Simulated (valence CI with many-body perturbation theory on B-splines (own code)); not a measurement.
# Energy levels of Rf XXIII

Computed by relativistic CI+MBPT: four valence electrons over a frozen Dirac-Fock core [Xe] 4f14 5d10, radial functions for each j: 7 s, 7 p, 7 d, 7 f, 4 g, 2 h, with the one-electron correlation potential Σ1, the two-electron term Σ2, the three-electron term Σ3, Breit, model QED; selected CI, second order for the rest, scaled by the run's own slope (own B-spline code, finite nucleus).

No measured levels were compared; by estimate terms of the open shell hold to a few per cent of their energy, and close levels can change places; configurations with another count of f electrons can be misplaced by thousands of cm⁻¹. The start configuration was taken from a lighter ion of the sequence.

Levels 1 to 45 of 209, with energies above the lowest level, (5f5/2^2 6s^2) J=4. "Leading %" is the weight of the configuration and term that name the level; weights of strongly mixed levels are sums over their largest components and can fall short. In the jj column 3d3/2^4 stands for four electrons in 3d with j = 3/2.

```
No.  Configuration  Term  J  E (eV)  Leading %      g               Leading jj
  1         5f²6s²    ³H  4   0.000         82  0.837      5f5/2^2 6s^2 (98 %)
  2         5f²6s²    ³F  2   1.495         74  0.761      5f5/2^2 6s^2 (94 %)
  3         5f²6s²    ³H  5   4.370         99  1.031  5f5/2 5f7/2 6s^2 (99 %)
  4         5f²6s²    ¹G  4   5.259         44  1.071  5f5/2 5f7/2 6s^2 (98 %)
  5         5f²6s²    ³F  3   5.277         99  1.081  5f5/2 5f7/2 6s^2 (99 %)
  6         5f²6s²    ³P  0   5.721         80             5f5/2^2 6s^2 (92 %)
  7         5f²6s²    ³H  6   7.038         60  1.100  5f5/2 5f7/2 6s^2 (76 %)
  8         5f²6s²    ³P  2   7.524         46  1.164  5f5/2 5f7/2 6s^2 (92 %)
  9         5f²6s²    ³P  1   8.604         99  1.499  5f5/2 5f7/2 6s^2 (99 %)
 10         5f²6s²    ³F  4  10.048         57  1.136      5f7/2^2 6s^2 (99 %)
 11         5f²6s²    ¹I  6  10.369         60  1.063      5f7/2^2 6s^2 (76 %)
 12          5f³6s   ⁵I°  4  10.861         75  0.655        5f5/2^3 6s (89 %)
 13          5f³6s   ⁵I°  5  12.109         52  0.937        5f5/2^3 6s (82 %)
 14         5f²6s²    ³P  2  12.497         50  1.235      5f7/2^2 6s^2 (96 %)
 15          5f³6s   ⁵F°  1  13.789         54  0.311        5f5/2^3 6s (86 %)
 16          5f³6s   ⁵F°  2  14.321         34  1.159        5f5/2^3 6s (85 %)
 17          5f³6s   ⁵I°  6  15.180         81  1.070  5f5/2^2 5f7/2 6s (90 %)
 18          5f³6s   ⁵G°  2  15.325         64  0.522        5f5/2^3 6s (83 %)
 19          5f³6s   ⁵I°  5  15.802         41  0.963  5f5/2^2 5f7/2 6s (78 %)
 20          5f³6s   ⁵G°  3  16.015         35  1.062        5f5/2^3 6s (73 %)
 21          5f³6s   ³G°  4  16.882         32  0.983  5f5/2^2 5f7/2 6s (90 %)
 22          5f³6s   ⁵S°  2  17.061         36  1.425  5f5/2^2 5f7/2 6s (92 %)
 23          5f³6s   ⁵F°  3  17.198         49  1.089  5f5/2^2 5f7/2 6s (94 %)
 24          5f³6s   ⁵I°  7  17.218         67  1.131  5f5/2^2 5f7/2 6s (65 %)
 25          5f³6s   ³I°  5  17.497         44  1.061  5f5/2^2 5f7/2 6s (98 %)
 26         5f²6s²    ¹S  0  17.539         80             5f7/2^2 6s^2 (92 %)
 27          5f³6s   ⁵F°  4  18.326         50  1.178  5f5/2^2 5f7/2 6s (80 %)
 28          5f³6s   ³K°  6  18.411         55  0.941  5f5/2^2 5f7/2 6s (95 %)
 29          5f³6s   ⁵F°  1  18.418         28  1.036  5f5/2^2 5f7/2 6s (87 %)
 30          5f³6s   ³F°  2  18.607         26  1.130  5f5/2^2 5f7/2 6s (81 %)
 31          5f³6s   ⁵I°  8  18.724         44  1.161  5f5/2^2 5f7/2 6s (64 %)
 32          5f³6s   ⁵G°  4  18.774         57  1.080  5f5/2^2 5f7/2 6s (86 %)
 33          5f³6s   ³G°  3  18.906         49  0.996  5f5/2^2 5f7/2 6s (85 %)
 34          5f³6s   ⁵D°  0  19.373         67         5f5/2^2 5f7/2 6s (99 %)
 35          5f³6s   ³D°  3  19.474         22  1.099  5f5/2^2 5f7/2 6s (83 %)
 36          5f³6s   ⁵G°  5  19.876         32  1.186  5f5/2^2 5f7/2 6s (65 %)
 37          5f³6s   ⁵D°  2  19.899         45  1.143  5f5/2^2 5f7/2 6s (97 %)
 38          5f³6s   ³L°  7  19.903         47  0.968  5f5/2^2 5f7/2 6s (90 %)
 39          5f³6s   ³H°  6  19.975         38  1.164  5f5/2^2 5f7/2 6s (77 %)
 40          5f³6s   ⁵D°  1  20.063         44  1.317  5f5/2^2 5f7/2 6s (97 %)
 41          5f³6s   ³G°  3  20.705         52  1.015  5f5/2^2 5f7/2 6s (94 %)
 42          5f³6s   ¹K°  7  20.907         32  1.065  5f5/2 5f7/2^2 6s (57 %)
 43          5f³6s   ³I°  5  20.964         46  1.002  5f5/2^2 5f7/2 6s (78 %)
 44          5f³6s   ³D°  1  21.124         57  0.823  5f5/2^2 5f7/2 6s (83 %)
 45          5f³6s   ³D°  2  21.211         31  1.055  5f5/2^2 5f7/2 6s (62 %)
```

Where two levels of one J and parity lie close, their mixing, g and order are uncertain.

The ionisation energy to 5f6s² ²F°5/2 of the next ion comes out as 506.66 eV. All 209 levels together are meant to be complete up to 45.013 eV.

Time and hardware: the run behind this took 6.7 min of wall time on one thread of Intel Xeon at 2.3 GHz. The host was shared with other jobs.
